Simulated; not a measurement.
Trial structure: [SbCl3]+ (intended: bonds Sb1–Cl2, Sb1–Cl3, Sb1–Cl4), positions of Sb1 and Cl4 exchanged.

```xyz
4

Sb     1.7086    -1.0456    -0.3095
Cl    -1.7598    -0.9569    -0.3095
Cl     0.0512     2.0025    -0.3095
Cl     0.0000     0.0000     0.9285
```
Charge +1, spin multiplicity 2.

Calculation: PBE/def2-TZVP with def2 ECPs, unrestricted.

After 20 energy evaluations the energy has fallen by 112.5 kcal/mol and the intended bonds are there. Against the start: No longer counted as bonds: Cl2–Cl4 (2.35 → 3.63 Å), Cl3–Cl4 (2.35 → 2.69 Å). Newly counted as bonds: Sb1–Cl2 (3.47 → 2.29 Å), Sb1–Cl3 (3.47 → 2.46 Å). The end point (Cs): minimum.

Final geometry:
```xyz
4

Sb     0.7396    -0.7124    -0.3237
Cl    -1.3446    -1.3811    -0.9948
Cl     0.4546     1.7281    -0.4924
Cl     0.1504     0.3654     1.8109
```

Another start of this set ends 6.31 kcal/mol lower at this level (same bonds; that end against this one: Cl–Sb 2.30 against 2.29/2.46 Å; sorted bond angles differing by up to 41°, perhaps another electronic state; C3v). At the end point <S²> = 0.75. Spin–orbit coupling is left out, which matters for heavy atoms. Bonds are judged by distance (1.2 times the sum of covalent radii, 1.32 for bridging hydrogen, 1.5 where pieces are held stiffly; atoms across a flat four-ring of two O, N, S or halogen bridges, and doubly bridged s-block atoms, are not joined).
